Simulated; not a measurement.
The numbers below are computed, except where a source is named.
Species: the thorium ion Th87+. Configuration: [He] 2s1 (the NIST ground configuration).

Code: a radial shooting solver on a logarithmic mesh with Libxc functionals. Model: scalar-relativistic Kohn-Sham, PBEsol, spin-unpolarised, spherical densities, point nucleus; without spin polarisation the odd electron is poorly described.

Energy parts (hartree):
| part | energy |
|---|---|
| total | -10310.5165 |
| kinetic | 13552.1059 |
| electron-nucleus | -23977.7743 |
| Hartree | 190.1722 |
| exchange-correlation | -75.0204 |

Orbitals (lengths in bohr, moments of r in powers of bohr; r(90%) holds 90 % of the orbital's charge):
| orbital | occ. | eigenvalue (hartree) | r(90%) | <r> |
|---|---|---|---|---|
| 1s | 2 | -4500.894 | 0.0259 | 0.01403 |
| 2s | 1 | -1139.900 | 0.0885 | 0.05695 |

The highest occupied level is 2s at -31018 eV. Summed over all electrons, <r^2> = 0.004396 bohr^2, which gives a Langevin (diamagnetic) susceptibility term of -0.00348 x 10^-6 cm^3/mol.

Run time: the calculation behind this needed 0.03 s (wall time) on one thread (processor not recorded).
